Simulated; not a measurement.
Consider the hydrogenolysis of the Si–O bond: `CCO[SiH2]P` + H₂ → `[SiH3]P` + ethanol.

Calculated with an electronic-structure code (gas phase, PBE0-D4/def2-TZVP geometries, no zero-point term in ΔE). CCSD(T)/CBS adds triple-zeta CCSD(T) − MP2 to the extrapolated MP2 energy (def2 sets, frozen cores). This one scheme is used for every species. DFT in def2-TZVPP. Each species was taken in one conformer, which may not be the lowest.

`CCO[SiH2]P`:

Cartesian coordinates in Å:
```
C 1.449 -0.839 1.598
C 0.181 -0.097 1.258
O 0.047 -0.024 -0.151
Si -1.234 0.703 -0.880
P -1.045 0.607 -3.110
H 2.316 -0.326 1.180
H 1.419 -1.852 1.191
H 1.573 -0.904 2.682
H -0.689 -0.610 1.689
H 0.207 0.916 1.681
H -1.319 2.134 -0.471
H -2.506 0.035 -0.481
H -0.710 -0.774 -3.097
H 0.310 1.031 -3.088
```

H₂:

```xyz
2

H    -0.193    0.319   -0.003
H     0.193   -0.319    0.003
```

`[SiH3]P`:

Cartesian coordinates in Å:
```
Si 0.668 0.472 -0.034
P -0.727 -1.221 0.487
H 1.860 -0.107 -0.708
H 1.098 1.120 1.232
H 0.064 1.500 -0.922
H -1.153 -1.408 -0.856
H -1.810 -0.356 0.802
```

`CCO`:

Z-matrix (Å, degrees):
```
C
C 1 1.513
H 1 1.092 2 110.6
H 1 1.093 2 110.8 3 120.4
H 1 1.095 2 111.1 3 -120.1
O 2 1.413 1 112.9 3 56.8
H 2 1.099 1 110.2 3 -178.8
H 2 1.093 1 110.3 3 -60.9
H 6 0.961 2 108.2 1 58.8
```

| level | ΔE (kcal/mol) |
| --- | --- |
| r2SCAN | 16.8 |
| MP2/def2-TZVPP | 18.5 |

Task: What does CCSD(T)/CBS give? (Estimate.)

Result: The calculation gave: +17.2 kcal/mol. The listed levels differ from it by -0.4, 1.3 kcal/mol.

Largest T1 diagnostic among the species: 0.013.

The D4 term adds +2.7 kcal/mol with B3LYP and +1.6 kcal/mol with PBE0; it sums over pairs of atoms, weighted by their polarisabilities, and B3LYP, whose exchange is more repulsive, gets the larger term. In def2-TZVPP, CCSD(T) changes the Hartree–Fock value by +2.3 kcal/mol (the triples alone add +0.8 kcal/mol) and MP2 changes it by +4.3 kcal/mol.

B3LYP here is the variant with VWN-RPA as its local correlation; programs differ in this.

CCSD(T)/CBS has its own doubt, a few kJ/mol and more with outer-core shells, so smaller differences from it don't rank the levels.

Wall-clock times of runs on species here (2 to 14 atoms): PBE0-D4/def2-TZVPP single point (4 runs), 0.05 to 2.9 s each on 2 to 4 threads; PBE0-D4/def2-TZVP relaxation (4 runs), 0.15 to 23 s each on 2 to 4 threads; CCSD(T)/def2-TZVPP single point (4 runs), 0.1 s to 6.5 min each on 2 to 4 threads; PBE0-D4/def2-TZVP vibrational analysis (3 runs), 0.15 to 87 s each on 2 threads. The processor was Intel Xeon Platinum 8488C (where recorded). Some hosts were shared, so the times are rough. The program was a development build.
